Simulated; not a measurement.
Consider the redistribution: `C[CH2][In]([NH2])[SH]` + `[F][Cd][Br]` → `[NH2][In]([SH])[Br]` + `C[CH2][Cd][F]`.

Computed with an electronic-structure code on PBE0-D4/def2-TZVP structures; ΔE is electronic, products minus reactants. CBS: MP2 limit from def2 TZ/QZ plus the TZ coupled-cluster correction, frozen cores. DFT in def2-TZVPP. def2 core potentials past Kr. For Br, Cd, In outer-core shells are correlated without core-valence functions, which leaves a few kJ/mol of doubt a bond. Scalar relativity is left out up to krypton. One conformer a species, not always the lowest.

```
                species  PBE0-D4 energy (Eh)
`C[CH2][In]([NH2])[SH]`           -723.92070
          `[F][Cd][Br]`          -2841.48344
  `[NH2][In]([SH])[Br]`          -3218.68841
        `C[CH2][Cd][F]`           -346.71995
```

**Question.** Work out ΔE.

**Answer.** ΔE = (-3218.68841) + (-346.71995) − (-723.92070) − (-2841.48344) = -0.00422 Eh = -0.11 eV. CCSD(T)/CBS gives -0.04 eV.

Largest T1 diagnostic among the species: 0.014.

From PBE to PBE0 (25 % exact exchange), in def2-TZVPP and without D4, ΔE moves by +0.07 eV. In def2-TZVPP, CCSD(T) changes the Hartree–Fock value by −0.22 eV (the triples alone add −0.04 eV) and MP2 changes it by −0.31 eV.

Wall times of runs on species here: CCSD(T)/def2-TZVPP single point (4 runs), 8 s to 2.2 min each. They ran on 2 to 4 threads of various AMD EPYC and Arm Neoverse processors, plus one NVIDIA H100 GPU for one of the runs. Shared hosts and GPUs; development build.
